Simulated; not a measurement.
Task: These are the eigenvalues of the occupied orbitals of an atom or ion with whole-number occupations (eV). Method: Dirac Kohn-Sham, exchange-only PBE, spin-unpolarised, spherical densities, finite nucleus; Fermi nuclear charge, rms radius of each element as measured or else 0.836 A^(1/3) + 0.57 fm; computed with a radial shooting solver on a logarithmic mesh with Libxc functionals.

| orbital | eigenvalue |
|---|---|
| 1s1/2 | -143520.8 |
| 2s1/2 | -28785.39 |
| 2p1/2 | -27931.31 |
| 2p3/2 | -22078.46 |
| 3s1/2 | -8423.037 |
| 3p1/2 | -8023.670 |
| 3p3/2 | -6639.583 |
| 3d3/2 | -6011.728 |
| 3d5/2 | -5744.857 |
| 4s1/2 | -3161.804 |
| 4p1/2 | -2974.745 |
| 4p3/2 | -2587.821 |
| 4d3/2 | -2292.441 |
| 4d5/2 | -2222.179 |
| 4f5/2 | -1835.762 |
| 4f7/2 | -1815.517 |
| 5s1/2 | -1584.599 |

Which element is it, and in what charge state? The configuration may be excited. Open shells, if any, fill j = l - 1/2 first.

Result: Z = 100, fermium, charge +39: Fm39+ in [Kr] 4d10 4f14 5s1. The list shows which subshells hold electrons but not how many an open one holds; the 1s level, -5274.3 hartree, gives Z - s = 102.7 by -(Z - s)^2/2, which with screening and relativity narrows Z to a few neighbours, and the depths of the outer levels then fix element, charge and occupations together.

Timing: the calculation behind this took 0.12 s of wall time on one thread (processor not recorded).
